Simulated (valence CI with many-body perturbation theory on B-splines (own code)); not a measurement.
Rn71+ in three bases

Computed by relativistic CI+MBPT: five valence electrons over a frozen Dirac-Fock core [Ne], radial functions for each j: 9 s, 9 p, 8 d, 6 f, 3 g, 1 h, with the one-electron correlation potential Σ1 (screened to all orders), the two-electron term Σ2, the three-electron term Σ3, Breit, model QED; selected single and double excitations, second order for the rest, scaled by the run's own slope (own B-spline code, finite nucleus).

No measured spectrum was set against this ion. As an estimate, large intervals hold to a few tenths of a per cent, small ones and those within an open d or f shell to about a per cent. Among the levels kept, up to 1200 cm⁻¹ of a level comes from second order outside the variational space, and about a tenth of that is noise between levels of different J, which matters for small intervals.

The reference run has the lowest level (3s^2 3p1/2^2 3p3/2) J=3/2 and an ionisation energy of 8715.08 eV. Its largest variational space holds 20000 state functions.

Levels are named by their leading jj configuration (3d3/2^4 stands for four electrons in 3d with j = 3/2), which in mixed levels can hold well under half, so a name can repeat and another be missing. Letters in brackets count levels of one name in rising energy.

Changed runs:
A. basis 6 s, 6 p, 5 d, 3 f, 1 g
B. basis 5 s, 5 p, 4 d, 2 f

Excitation energies of the reference run in cm⁻¹, and shifts in cm⁻¹:

| Level | Reference | A | B |
| --- | --- | --- | --- |
| (3s^2 3p1/2^2 3d3/2) J=3/2 | 2250120 | +247 | +687 |
| (3s^2 3p1/2^2 3d5/2) J=5/2 | 3701660 | +368 | +1015 |
| (3s^2 3p1/2 3p3/2^2) J=3/2 | 5821430 | -140 | -475 |
| (3s^2 3p1/2 3p3/2^2) J=5/2 | 5931630 | +31 | +82 |
| (3s^2 3p1/2 3p3/2^2) J=1/2 | 6083870 | +29 | +198 |
| (3s 3p1/2^2 3p3/2^2) J=5/2 | 7626480 | -170 | -508 |
| (3s 3p1/2^2 3p3/2^2) J=3/2 | 7887970 | -66 | -268 |
| (3s 3p1/2^2 3p3/2^2) J=1/2 | 7930790 | -74 | -108 |
| (3s^2 3p1/2 3p3/2 3d3/2) J=5/2 [a] | 8039180 | +115 | +161 |
| (3s^2 3p1/2 3p3/2 3d3/2) J=1/2 [a] | 8076250 | +15 | -71 |
| (3s^2 3p1/2 3p3/2 3d3/2) J=3/2 [a] | 8085820 | +77 | +132 |
| (3s^2 3p1/2 3p3/2 3d3/2) J=7/2 | 8156360 | +345 | +999 |
| Ionisation energy (eV) | 8715.08 | -0.04 | -0.16 |

Time and hardware: 3 timed runs behind this needed 16 to 32 s of wall time each, on one thread of Arm Neoverse V2. The hosts were shared with other jobs.
